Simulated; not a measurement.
Correlation energies from several functionals, in hartree. Species: Ac+ [Rn] 7s2; Am83+ [Ne] 3s2; Al3+ [Ne]. Method: non-relativistic Kohn-Sham, exchange-only LDA, spin-polarised, spherical densities, point nucleus; computed with a radial shooting solver on a logarithmic mesh with Libxc functionals. Every spin shell is full or empty, so the densities are truly spherical. Functionals are evaluated on that one density, not self-consistently.

| functional | Ac+ | Am83+ | Al3+ |
|---|---|---|---|
| PW92 | -9.2501 | -1.7311 | -0.84792 |
| VWN5 | -9.2863 | -1.7352 | -0.85230 |
| PZ | -9.2617 | -1.7395 | -0.84505 |
| PBE | -5.4597 | -0.51356 | -0.38185 |
| LYP | -4.7846 | -0.62234 | -0.42096 |
| P86 | -6.1468 | -1.1557 | -0.43048 |
| AM05 | -8.7274 | -1.5650 | -0.76498 |
| revTPSS | -5.5052 | -0.52472 | -0.39442 |

Timing: 3 timed runs behind this needed 0.08 to 0.29 s of wall time each, on one thread (processor not recorded).
